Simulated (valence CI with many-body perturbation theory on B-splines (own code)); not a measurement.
# Isoelectronic trend, 49 electrons, No53+ to Lv67+

Method: configuration interaction combined with many-body perturbation theory (CI+MBPT): three valence electrons over a frozen Dirac-Fock core [Kr] 4d10, radial functions for each j: 8 s, 8 p, 9 d, 9 f, 6 g, 3 h, 2 i, with the one-electron correlation potential Σ1, the two-electron term Σ2, the three-electron term Σ3, Breit, model QED; selected CI, second order for the rest (own B-spline code, finite nucleus). Basis and details of the method differ along the sequence, and some ions are missing.

Excitation energies in eV above the lowest level of each ion. Labels name the leading LS component, so a column can jump where levels mix; a blank means that no level of the computed list carries the label, and where several do, the lowest of them is shown. The ionisation energies from NIST are mostly theoretical or semi-empirical. By estimate, terms of the open shell hold to 2 to 4 % up to charges of about 25 and to about 1 % beyond; near the neutral end and where shells cross, configurations can be misplaced by 0.1 to 0.6 eV.

```
  Ion  Lowest level  IE (eV)  IE, NIST (eV)  4f3 2K°_13/2  4f3 4F°_5/2  4f3 2G°_7/2  4f3 4S°_3/2  4f3 4D°_1/2  4f3 4D°_3/2  4f3 2H°_9/2
No53+   4f3 4I°_9/2   3025.3     2950 ± 150         32.02        32.23        32.66        32.55        39.14        39.27        42.69
Lr54+   4f3 4I°_9/2   3130.5     3060 ± 150         33.66        33.86        34.28        34.19        40.88        41.01        44.55
Rf55+   4f3 4I°_9/2   3237.6                        35.36        35.55        35.97        35.89        42.68        42.80        46.48
Db56+   4f3 4I°_9/2   3346.3                        37.12        37.30        37.73        37.65        44.55        44.67        48.47
Sg57+   4f3 4I°_9/2   3456.8                        38.95        39.12        39.55        39.48        46.48        46.59        50.53
Bh58+   4f3 4I°_9/2     3569                        40.84        41.02        41.44        41.38        48.48        48.59        52.65
Hs59+   4f3 4I°_9/2     3683                        42.80        42.98        43.40        43.35        50.55        50.66        54.84
Mt60+   4f3 4I°_9/2   3798.8                        44.83        45.01        45.43        45.39        52.70        52.81        57.10
Ds61+   4f3 4I°_9/2   3916.2                        46.93        47.12        47.54        47.51        54.92        55.02        59.43
Rg62+   4f3 4I°_9/2   4035.4                        49.11        49.31        49.72        49.71        57.21        57.31        61.84
Cn63+   4f3 4I°_9/2   4156.4                        51.36        51.57        51.98        51.98        59.59        59.68        64.32
Fl65+   4f3 4I°_9/2   4403.6                        56.09        56.33        56.73        106.7        64.57        64.66        69.51
Mc66+   4f3 4I°_9/2   4529.8                        58.58        58.84        59.24        111.6        67.19        67.27        72.23
Lv67+   4f3 4I°_9/2   4657.7                        61.15        61.43        61.82        116.7        69.89        69.97        75.03
```

(1) Does the computed ground configuration or its J change in this range?

Shares of the ionisation energy in eV, for some of the ions:

| Ion | Σ1 | Σ2 | Σ3 | Breit | QED |
| --- | --- | --- | --- | --- | --- |
| No53+ | 4.07 | 7.69 | 0.0506 | -1.36 | 0.271 |
| Rf55+ | 4.09 | 7.75 | 0.0512 | -1.53 | 0.295 |
| Sg57+ | 4.10 | 7.81 | 0.0517 | -1.71 | 0.321 |
| Hs59+ | 4.12 | 7.86 | 0.0521 | -1.91 | 0.347 |
| Ds61+ | 4.13 | 7.92 | 0.0524 | -2.12 | 0.374 |
| Cn63+ | 4.14 | 7.96 | 0.0526 | -2.34 | 0.403 |
| Mc66+ | 4.16 | 8.02 | 0.0528 | -2.70 | 0.448 |

## Answers

(1) No, it stays 4f3 with J = 9/2; its leading component is 58 % 4I° at the start and 53 % 4I° at the end, where the leading jj configuration holds 99 %.

Time and hardware: 14 timed runs behind this took 74 s to 3.3 min of wall time each (median 88 s), on one thread of various Arm Neoverse and Intel Xeon processors. The hosts were shared with other jobs.
